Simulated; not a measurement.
`[F][SnH]([F])[O][SiH3]` → `[OH][SnH]([F])[F]` + `[SiH2]` at 600 K and 1 bar (silylene loss).

Computed with an electronic-structure code on PBE0-D4/def2-TZVP structures; ΔE is electronic, products minus reactants. CBS: MP2 limit from def2 TZ/QZ plus the TZ coupled-cluster correction, frozen cores. This one scheme is used for every species. def2 core potentials past Kr. For Sn outer-core shells are correlated without core-valence functions, which leaves a few kJ/mol of doubt a bond. Each species was taken in one conformer, which may not be the lowest.

| species | CCSD(T)/CBS energy (Eh) | H − E (kJ/mol) | S (J/(mol·K)) |
| --- | --- | --- | --- |
| `[F][SnH]([F])[O][SiH3]` | -780.38706 | 172.4 | 500.5 |
| `[OH][SnH]([F])[F]` | -490.06891 | 111.7 | 402.9 |
| `[SiH2]` | -290.19011 | 52.1 | 233.9 |

H − E and S are ideal-gas, rigid-rotor, harmonic terms from PBE0-D4/def2-TZVP, for one conformer and one mirror image of each species. 1 Eh = 2625.50 kJ/mol, R = 8.31446 J/(mol·K).

**Question.** By hand: ΔE, ΔH, ΔS and ΔG.

**Answer.** ΔE = (-490.06891) + (-290.19011) − (-780.38706) = 0.12804 Eh = 336.2 kJ/mol. Δ(H − E) = 111.7 + 52.1 − 172.4 = -8.6, so ΔH = 327.6 kJ/mol. ΔS = 402.9 + 233.9 − 500.5 = 136.3 J/(mol·K). ΔG = 327.6 − 600 × (136.3)/1000 = 245.8 kJ/mol.

**Question.** By hand: the equilibrium constant, and the temperature at which ΔG would vanish if ΔH and ΔS stayed fixed.

**Answer.** log₁₀ K = −ΔG/(RT ln 10) = -21.4. ΔG = 0 at ΔH/ΔS = 2404 K.

The number of gas molecules changes by +1, which sets the sign of ΔS. A doubt of 5 kJ/mol in ΔE shifts log₁₀ K by 0.4 here. Other conformers and mirror images would add mixing entropy, several J/(mol·K) or more a flexible species. Modes under 60 cm⁻¹, often nearly free rotors, make the harmonic entropy too high. These are equilibria of isolated gas molecules and say nothing of rates. Largest T1 diagnostic: 0.015 (customary marks: 0.02 for closed shells, 0.045 for open ones).

Wall-clock times of runs on species here (3 to 9 atoms): PBE0-D4/def2-TZVP relaxation (3 runs), 1.3 to 48 s each; PBE0-D4/def2-TZVP vibrational analysis (3 runs), 0.9 to 77 s each. They ran on 2 to 4 threads (processor not recorded). The program was a development build.
